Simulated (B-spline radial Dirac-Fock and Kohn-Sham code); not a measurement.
X-ray scattering factor of Ir

System: the Ir atom in the configuration [Xe] 4f14 5d6 6s2 6p1 (not the ground configuration).

Input file task.json (cfg lists n, l and occupation; rrms is the nuclear radius in fm):

```json
{"items": [{
  "Z": 77,
  "q": 0,
  "cfg": [[1, 0, 2], [2, 0, 2], [2, 1, 6], [3, 0, 2], [3, 1, 6], [3, 2, 10], [4, 0, 2], [4, 1, 6], [4, 2, 10], [4, 3, 14], [5, 0, 2], [5, 1, 6], [5, 2, 6], [6, 0, 2], [6, 1, 1]],
  "A": 193,
  "rrms": 5.4032,
  "do": ["scatter"],
  "s": [0.0, 0.06, 0.08, 0.09, 0.11, 0.14, 0.17, 0.21, 0.26, 0.32, 0.39, 0.48, 0.59, 0.73, 0.89, 1.1, 1.35, 1.66, 2.04, 2.5, 3.07, 3.78, 4.64],
  "pz": [0, 0.1, 0.14, 0.19, 0.27, 0.37, 0.51, 0.71, 0.98, 1.4, 1.9, 2.6, 3.6, 5.0, 6.9, 9.5, 13.0, 18.0, 25.0, 35.0, 49.0],
  "hv_scatter": [1000, 5000, 8047.8, 10000, 20000, 50000, 200000, 500000]
}]}
```

Launch: `python xray_run.py task.json out`

Method: Dirac-Fock orbitals of the configuration average with a finite nucleus. Computed with a B-spline atomic structure program. f₀ is the Fourier transform of the spherical electron density, S the Waller-Hartree incoherent function, and s = sin θ/λ. The electron scattering factor follows from the Mott-Bethe formula f_e = 0.023934 Å⁻¹·(Z − f₀)/s².

```csv
s (Å⁻¹),f₀,S,f_e (Å)
0,77.000,0.000,–
0.06,75.139,2.247,12.370
0.08,73.909,3.502,11.560
0.09,73.231,4.136,11.137
0.11,71.795,5.377,10.295
0.14,69.537,7.126,9.113
0.17,67.245,8.747,8.079
0.21,64.221,10.789,6.936
0.26,60.563,13.247,5.820
0.32,56.409,16.070,4.813
0.39,51.940,19.171,3.943
0.48,46.821,22.887,3.135
0.59,41.460,26.968,2.444
0.73,35.768,31.304,1.852
0.89,30.412,35.366,1.408
1.1,24.876,39.924,1.031
1.35,20.247,44.627,0.745
1.66,16.752,49.655,0.523
2.04,14.187,54.641,0.361
2.5,11.756,58.981,0.250
3.07,9.069,62.627,0.173
3.78,6.690,65.777,0.118
4.64,5.217,68.473,0.080
```

f₀ starts at the number of electrons, 77, and has fallen to half at s ≈ 0.66 Å⁻¹. The sum of ⟨r²⟩ over the electrons is 77.62 bohr². It fixes the forward electron scattering factor, f_e(0) = (a₀/3)Σ⟨r²⟩ = 13.692 Å.
